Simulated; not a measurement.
`NB(O)NCF` + `OBO` → `OBOCF` + `NB(N)O`  (substitution at a C–N bond)

Program: an electronic-structure code. Geometries: PBE0-D4/def2-TZVP. ΔE: electronic, gas phase. CCSD(T)/CBS adds triple-zeta CCSD(T) − MP2 to the extrapolated MP2 energy (def2 sets, frozen cores). This one scheme is used for every species. Each species was taken in one conformer, which may not be the lowest.

`NB(O)NCF`:

Cartesian coordinates in Å:
```
N -0.781 1.257 0.710
B -0.925 -0.020 0.133
O -2.191 -0.559 0.061
N 0.213 -0.726 -0.401
C 1.502 -0.184 -0.466
F 2.150 -0.173 0.781
H -1.585 1.764 1.033
H 0.093 1.598 1.066
H -2.253 -1.324 -0.511
H 0.172 -1.728 -0.484
H 1.462 0.858 -0.789
H 2.144 -0.763 -1.133
```

`OBO`:

Z-matrix (Å, degrees):
```
B
O 1 1.353
O 1 1.364 2 119.3
H 1 1.198 2 118.4 3 180.0
H 2 0.963 1 112.3 3 0.0
H 3 0.958 1 113.2 2 180.0
```

`OBOCF`:

Cartesian coordinates in Å:
```
O -0.968 -0.686 -1.958
B -0.783 -0.276 -0.687
O 0.491 -0.185 -0.191
C 0.718 0.322 1.072
F 0.945 1.670 0.989
H -0.140 -0.856 -2.419
H -1.733 -0.018 -0.009
H 1.618 -0.143 1.477
H -0.147 0.173 1.727
```

`NB(N)O`:

Cartesian coordinates in Å:
```
N 1.110 0.556 0.172
B -0.221 0.071 0.039
N -0.497 -1.220 -0.469
O -1.317 0.835 0.399
H 1.337 1.465 0.527
H 1.916 0.017 -0.083
H -1.440 -1.550 -0.557
H 0.201 -1.873 -0.767
H -1.089 1.700 0.739
```

| species | HF/def2-TZVPP energy (Eh) |
| --- | --- |
| `NB(O)NCF` | -349.54034 |
| `OBO` | -176.34545 |
| `OBOCF` | -314.28406 |
| `NB(N)O` | -211.59767 |

Work out ΔE.

ΔE = (-314.28406) + (-211.59767) − (-349.54034) − (-176.34545) = 0.00406 Eh = +10.7 kJ/mol. CCSD(T)/CBS gives +24.1 kJ/mol.

Largest T1 diagnostic among the species: 0.013.

The D4 term adds +3.3 kJ/mol with B3LYP and +1.9 kJ/mol with PBE0; it sums over pairs of atoms, weighted by their polarisabilities, and B3LYP, whose exchange is more repulsive, gets the larger term. In def2-TZVPP, CCSD(T) changes the Hartree–Fock value by +13.6 kJ/mol (the triples alone add +1.8 kJ/mol) and MP2 changes it by +16.2 kJ/mol.

B3LYP here is the variant with VWN-RPA as its local correlation; programs differ in this.

Wall-clock times of runs on species here (6 to 12 atoms): PBE0-D4/def2-TZVPP single point (4 runs), 2 to 4.9 s each; PBE0-D4/def2-TZVP relaxation (4 runs), 19 to 37 s each; CCSD(T)/def2-TZVPP single point (4 runs), 19 s to 1.9 min each; PBE0-D4/def2-TZVP vibrational analysis (3 runs), 1.8 min each. They ran on 2 to 4 threads of various AMD EPYC, Arm Neoverse and Intel Xeon processors (where recorded). Some hosts were shared, and the program was a development build.
